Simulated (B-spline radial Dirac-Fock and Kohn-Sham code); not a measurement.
## Ac⁵⁺: non-radiative channels of the N5 vacancy

System: Ac⁵⁺, [Xe] 4f14 5d10 6s2 6p4.

These are calculated numbers from an atomic code on a B-spline grid; the model is independent-particle rates on relativistic LDA orbitals of the hole state (multipoles up to L = 3, Coulomb Auger matrix elements, transition energies from Dirac-Fock). Kinetic energies are configuration averages from the vacuum level; the two-hole energies are estimated from single-hole states.

| transition | kinetic energy (eV) | width (meV) | share (%) |
| --- | --- | --- | --- |
| N5-N7O2 | 33.07 | 799 | 14.5 |
| N5-N6O3 | – | 105 | 1.9 |
| N5-N7O3 | – | 766 | 13.9 |
| N5-N6O5 | 169.5 | 695 | 12.6 |
| N5-N7O4 | 171.4 | 714 | 13.0 |
| N5-N7O5 | 178.2 | 1310 | 23.8 |
| N5-N7P1 | 227.0 | 155 | 2.8 |
| N5-O3O5 | – | 99.6 | 1.8 |
| N5-O4O5 | 406.1 | 95.8 | 1.7 |
| N5-O5O5 | 412.7 | 107 | 2.0 |

A dash stands for an energy that rests on an unreliable hole state.

Coster-Kronig rates are the weakest part of this model and often come out 1.5 to 2.5 times too large. The listed channels hold 88 % of the non-radiative rate. Summed by principal shells, of 5.50 eV in all: NNO 81.6 %, NOO 10.7 %, NNP 6.8 %, NOP 0.9 %.
